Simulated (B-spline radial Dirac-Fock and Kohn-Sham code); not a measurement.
**Relativistic shifts of the levels of Md⁸²⁺**

System: Md⁸²⁺, [Ar] 3d1.

Both columns are ΔSCF binding energies of the configuration average from a B-spline atomic structure program: non-relativistic Hartree-Fock with a point nucleus, and Dirac-Fock with a finite nucleus and the Coulomb interaction alone, averaged over the two j levels with weights 2j+1.

```
shell  Hartree-Fock (eV)  Dirac-Fock (eV)  shift (eV)  shift (%)
   1s           129930.2         154167.3   +24237.03     +18.65
   2s            28854.9          35926.9    +7072.05     +24.51
   2p            28255.1          30869.8    +2614.73      +9.25
   3s            11836.5          13995.5    +2158.98     +18.24
   3p            11572.2          12521.1     +948.86      +8.20
   3d            11225.4          11373.5     +148.13      +1.32
```

Relativity binds 1s, 2s, 2p, 3s, 3p, 3d more strongly, among those listed most of all 2s in relative terms.

Values without a named source are computed, but for edge energies of neutral atoms, which are taken from tables.
